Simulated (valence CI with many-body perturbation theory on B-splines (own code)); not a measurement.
# Level structure of Ds²⁸⁺

Level of theory: relativistic CI+MBPT: four valence electrons over a frozen Dirac-Fock core [Xe] 4f14 5d10, radial functions for each j: 7 s, 7 p, 7 d, 7 f, 4 g, 2 h, with the one-electron correlation potential Σ1 (screened to all orders), the two-electron term Σ2, the three-electron term Σ3, Breit, model QED; selected single and double excitations, second order for the rest, scaled by the run's own slope (own B-spline code, finite nucleus).

The last digits are not significant, and no measured levels were compared; by estimate large intervals hold to a few tenths of a per cent, small ones and those within an open d or f shell to about a per cent. The start configuration was taken from a lighter ion of the sequence.

Levels 1 to 45 of 196, with energies above the lowest level, (5f5/2^4) J=4. "Leading %" is the weight of the configuration and term that name the level; weights of strongly mixed levels are sums over their largest components and can fall short. In the jj column 3d3/2^4 stands for four electrons in 3d with j = 3/2. Lifetimes count E1, E2, E3, M1 and M2 decay at the calculated energies, and are blank where another channel may lead or the interval is too uncertain; long ones can be off by a factor of two.

```csv
No.,Configuration,Term,J,E (cm⁻¹),Leading %,Second component,g,Lifetime,Leading jj
1,5f4,5I,4,0.0,45,36 % 5f4 3H,0.753,,5f5/2^4 (91 %)
2,5f3.6s,5I°,4,14653,68,27 % 5f3.6s 3H°,0.671,16.2 ms,5f5/2^3 6s (94 %)
3,5f4,3F,2,19777,37,17 % 5f4 3D,0.857,117 s,5f5/2^4 (96 %)
4,5f3.6s,5I°,5,26689,37,24 % 5f3.6s 3I°,0.946,8.55 ms,5f5/2^3 6s (92 %)
5,5f3.6s,5F°,1,43042,45,40 % 5f3.6s 3D°,0.384,187 μs,5f5/2^3 6s (92 %)
6,5f4,5I,5,45809,73,22 % 5f4 3H,0.938,262 μs,5f5/2^3 5f7/2 (94 %)
7,5f3.6s,3D°,2,48088,29,25 % 5f3.6s 5F°,1.158,145 μs,5f5/2^3 6s (93 %)
8,5f4,5I,4,58373,32,20 % 5f4 3G,0.958,247 μs,5f5/2^3 5f7/2 (88 %)
9,5f3.6s,5G°,2,58465,55,29 % 5f3.6s 3F°,0.550,875 μs,5f5/2^3 6s (90 %)
10,5f4,3P,0,60104,55,32 % 5f4 5D,,14.0 ms,5f5/2^4 (92 %)
11,5f4,5F,1,61496,63,32 % 5f4 3D,0.235,606 μs,5f5/2^3 5f7/2 (97 %)
12,5f4,5I,6,63656,39,38 % 5f4 3K,0.981,5.76 ms,5f5/2^3 5f7/2 (86 %)
13,5f3.6s,5G°,3,65702,28,22 % 5f3.6s 3F°,1.047,125 μs,5f5/2^3 6s (88 %)
14,5f4,3G,3,67977,40,31 % 5f4 5F,0.994,700 μs,5f5/2^3 5f7/2 (97 %)
15,5f4,3K,7,68539,36,34 % 5f4 3L,0.996,484 ms,5f5/2^3 5f7/2 (92 %)
16,5f4,5G,2,68889,42,15 % 5f4 3D,0.764,365 μs,5f5/2^3 5f7/2 (97 %)
17,5f4,5G,3,70876,44,27 % 5f4 3F,1.037,245 μs,5f5/2^3 5f7/2 (98 %)
18,5f4,3M,8,71693,31,25 % 5f4 1L,1.007,3.42 s,5f5/2^3 5f7/2 (96 %)
19,5f3.6s,5I°,6,72441,74,12 % 5f3.6s 3I°,1.070,264 μs,5f5/2^2 5f7/2 6s (94 %)
20,5f3.6s,5I°,5,75217,54,18 % 5f3.6s 3I°,0.945,194 μs,5f5/2^2 5f7/2 6s (89 %)
21,5f4,3P,2,76230,30,25 % 5f4 5S,1.355,848 μs,5f5/2^3 5f7/2 (92 %)
22,5f2.6s2,3H,4,78129,77,16 % 5f2.6s2 1G,0.850,111 μs,5f5/2^2 6s^2 (94 %)
23,5f4,3G,5,84076,25,22 % 5f4 3I,1.071,287 μs,5f5/2^3 5f7/2 (90 %)
24,5f3.6s,3G°,4,86778,33,19 % 5f3.6s 5I°,0.965,99.1 μs,5f5/2^2 5f7/2 6s (94 %)
25,5f3.6s,5F°,2,90049,41,29 % 5f3.6s 5S°,1.347,350 μs,5f5/2^2 5f7/2 6s (96 %)
26,5f3.6s,5F°,3,90947,50,22 % 5f3.6s 5G°,1.100,41.7 μs,5f5/2^2 5f7/2 6s (97 %)
27,5f3.6s,3I°,5,92469,42,27 % 5f3.6s 3G°,1.061,92.1 μs,5f5/2^2 5f7/2 6s (99 %)
28,5f2.6s2,3F,2,92762,67,25 % 5f2.6s2 1D,0.780,31.8 μs,5f5/2^2 6s^2 (92 %)
29,5f4,3F,4,94370,24,20 % 5f4 5F,1.142,1.58 ms,5f5/2^3 5f7/2 (84 %)
30,5f3.6s,5I°,7,94791,48,33 % 5f3.6s 3K°,1.101,1.31 ms,5f5/2^2 5f7/2 6s (82 %)
31,5f3.6s,5F°,1,101250,33,21 % 5f3.6s 5D°,0.995,41.1 μs,5f5/2^2 5f7/2 6s (93 %)
32,5f3.6s,3K°,6,101720,58,33 % 5f3.6s 3I°,0.931,581 μs,5f5/2^2 5f7/2 6s (97 %)
33,5f4,5D,1,102110,64,34 % 5f4 3P,1.496,190 μs,5f5/2^3 5f7/2 (95 %)
34,5f3.6s,5F°,4,102760,37,26 % 5f3.6s 1G°,1.132,11.2 μs,5f5/2^2 5f7/2 6s (89 %)
35,5f3.6s,3F°,2,103220,27,22 % 5f3.6s 5S°,1.118,23.5 μs,5f5/2^2 5f7/2 6s (91 %)
36,5f4,5I,6,104530,52,33 % 5f4 3K,0.997,129 μs,5f5/2^2 5f7/2^2 (88 %)
37,5f3.6s,3G°,3,105360,40,13 % 5f3.6s 3F°,1.017,11.9 μs,5f5/2^2 5f7/2 6s (92 %)
38,5f3.6s,5G°,4,106550,57,14 % 5f3.6s 3G°,1.125,27.0 μs,5f5/2^2 5f7/2 6s (92 %)
39,5f4,5G,4,107660,24,17 % 5f4 3F,1.115,162 μs,5f5/2^3 5f7/2 (73 %)
40,5f3.6s,3K°,8,108960,44,25 % 5f3.6s 5I°,1.117,165 μs,5f5/2^2 5f7/2 6s (84 %)
41,5f3.6s,5D°,0,110950,69,31 % 5f3.6s 3P°,,37.7 μs,5f5/2^2 5f7/2 6s (100 %)
42,5f3.6s,5G°,3,111990,22,21 % 5f3.6s 3G°,1.051,14.3 μs,5f5/2^2 5f7/2 6s (92 %)
43,5f4,3H,6,113530,32,21 % 5f4 3K,1.075,80.2 μs,5f5/2^3 5f7/2 (84 %)
44,5f4,5I,7,113690,52,36 % 5f4 3L,1.049,247 μs,5f5/2^2 5f7/2^2 (87 %)
45,5f3.6s,5D°,2,115520,44,28 % 5f3.6s 3F°,1.143,33.3 μs,5f5/2^2 5f7/2 6s (98 %)
```

Where two levels of one J and parity lie close, their mixing, g and order are uncertain.

The ionisation energy to 5f3 4I°_9/2 of the next ion comes out as 743.68 eV. All 196 levels together are meant to be complete up to 289730 cm⁻¹.

The calculation behind this took 3 min (wall time) on one thread of Intel Xeon at 2.3 GHz. The host was shared, so the time is rough.
